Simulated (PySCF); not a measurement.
Input and output of a TDDFT job on `CC1=CC(C)=[NH]->[Cu]2(<-[CH2]=[CH]->2[Si](C)(C)C)[O]1`.

Method: PySCF, TDDFT CAM-B3LYP/def2-SVPD, vertical, gas phase, core orbitals frozen in the response.

Input of the driver that calls PySCF (job settings, then Cartesian coordinates in Å):

```
{"job": {"kind": "uv", "xc": "CAM-B3LYP", "basis": "def2-SVPD", "ip": false, "nstates": 15}, "charge": 0, "multiplicity": 1}
Cu    -0.2003    -0.0463     1.1046
O      1.3392     0.6494     2.0546
C      1.8319     1.7952     1.8233
C      3.0531     2.1400     2.6378
C      1.3489     2.7386     0.9058
C      0.2024     2.6017     0.0887
C     -0.1718     3.7923    -0.7571
N     -0.5522     1.5259     0.0490
H      2.7921     2.1106     3.7071
H      3.8221     1.3688     2.4776
H      3.4694     3.1259     2.3945
H      1.8934     3.6805     0.8293
H      0.7104     4.2050    -1.2675
H     -0.5835     4.5919    -0.1210
H     -0.9252     3.5304    -1.5141
H     -1.3415     1.6269    -0.5821
C     -0.5172    -1.9050     1.7844
C     -1.3830    -1.6279     0.7295
Si    -1.0488    -2.1456    -1.0517
C     -1.8594    -3.8181    -1.3593
C      0.8099    -2.2682    -1.3139
C     -1.7699    -0.8732    -2.2352
H      0.4294    -2.4343     1.6245
H     -0.8445    -1.8468     2.8290
H     -2.4089    -1.3279     0.9890
H     -1.6873    -4.1559    -2.3940
H     -1.4532    -4.5822    -0.6783
H     -2.9477    -3.7672    -1.1977
H      1.3000    -1.2984    -1.1298
H      1.0325    -2.5676    -2.3505
H      1.2707    -3.0137    -0.6470
H     -2.8332    -0.6782    -2.0224
H     -1.2195     0.0763    -2.1575
H     -1.6961    -1.2244    -3.2767
```

The self-consistent field part of the output:

```
coarse grid: 125392 points
cycle   1  E = -2451.3556454385  dE =  2.095e+00  |g| = 2.792e+00  |ddm| = 1.171e+01
cycle   2  E = -2450.2446230977  dE =  1.111e+00  |g| = 3.451e+00  |ddm| = 3.626e+01
cycle   3  E = -2452.3104236651  dE = -2.066e+00  |g| = 4.345e-01  |ddm| = 3.324e+01
cycle   4  E = -2452.3285851111  dE = -1.816e-02  |g| = 2.468e-01  |ddm| = 1.095e+00
cycle   5  E = -2452.3410509435  dE = -1.247e-02  |g| = 5.741e-02  |ddm| = 5.215e-01
cycle   6  E = -2452.3415878261  dE = -5.369e-04  |g| = 1.556e-02  |ddm| = 1.455e-01
cycle   7  E = -2452.3416272124  dE = -3.939e-05  |g| = 1.564e-02  |ddm| = 6.082e-02
cycle   8  E = -2452.3416562098  dE = -2.900e-05  |g| = 7.525e-03  |ddm| = 2.870e-02
cycle   9  E = -2452.3416644590  dE = -8.249e-06  |g| = 1.772e-03  |ddm| = 2.387e-02
final grid: 266688 points
cycle  10  E = -2452.3417131133  dE =  1.929e-06  |g| = 4.447e-03  |ddm| = 2.220e-02
cycle  11  E = -2452.3416968446  dE =  1.627e-05  |g| = 1.200e-02  |ddm| = 3.680e-02
cycle  12  E = -2452.3417158400  dE = -1.900e-05  |g| = 3.959e-04  |ddm| = 2.687e-02
cycle  13  E = -2452.3417158758  dE = -3.583e-08  |g| = 9.014e-05  |ddm| = 8.689e-04
cycle  14  E = -2452.3417158781  dE = -2.205e-09  |g| = 4.561e-05  |ddm| = 3.648e-04
cycle  15  E = -2452.3417158788  dE = -7.794e-10  |g| = 1.073e-05  |ddm| = 2.248e-04
converged SCF energy = -2452.3417158788
```

Question: What follows in the output?

Answer: 
```
Static polarisability (au): isotropic 184.055, principal 137.899 191.259 223.009

Singlet excitations
state   eV       nm        f      main configurations
  1   4.5983    269.6   0.11459   H->L 0.50, H-1->L 0.29
  2   4.6500    266.6   0.07752   H-1->L 0.43, H->L 0.32, H-1->L+1 0.13
  3   4.8452    255.9   0.01095   H->L+1 0.67, H-5->L+1 0.14
  4   5.0609    245.0   0.04080   H-2->L+1 0.52, H-2->L 0.17
  5   5.3304    232.6   0.00910   H-3->L+1 0.63, H-3->L 0.18
  6   5.3793    230.5   0.02853   H-4->L+1 0.47, H-4->L 0.18
  7   5.4148    229.0   0.00246   H->L+2 0.69, H->L+3 0.13
  8   5.4813    226.2   0.32419   H-1->L+1 0.58, H-1->L 0.17
  9   5.8348    212.5   0.00167   H-5->L+1 0.41, H->L+1 0.18, H-5->L 0.15
 10   6.0170    206.1   0.01643   H-1->L+2 0.55, H-1->L+5 0.15
 11   6.0688    204.3   0.11352   H->L+5 0.68
 12   6.2091    199.7   0.00622   H-4->L 0.24, H-2->L 0.18, H-1->L+2 0.14
 13   6.2789    197.5   0.00915   H->L+4 0.59, H->L+3 0.22
 14   6.3430    195.5   0.00270   H-2->L 0.46, H-2->L+1 0.15, H-4->L 0.12
 15   6.4122    193.4   0.03097   H->L+3 0.39, H->L+7 0.16, H->L+2 0.13

Triplet excitations (Tamm-Dancoff, eV): 3.1613 3.6777 4.3831 4.3878
```

The SCF starts on a coarse grid; the energy jumps when the final grid takes over, and dE counts afresh there. The run used 461 basis functions and 15 SCF iterations for the ground state.

Hardware: an Intel Xeon 6975P-C with 2 threads, no GPU, on a shared host. Cost: 4.6 min wall, 9.9 min CPU (grids of density and orbitals included), 4.7 GiB resident at most.

Question: What frontier levels and dipole did the ground state of this run have?

Answer: HOMO -7.04 eV, LUMO 0.53 eV, dipole 2.08 D.

Isolated species at its PBE0-D3(BJ)/def2-SVP geometry, gas phase.
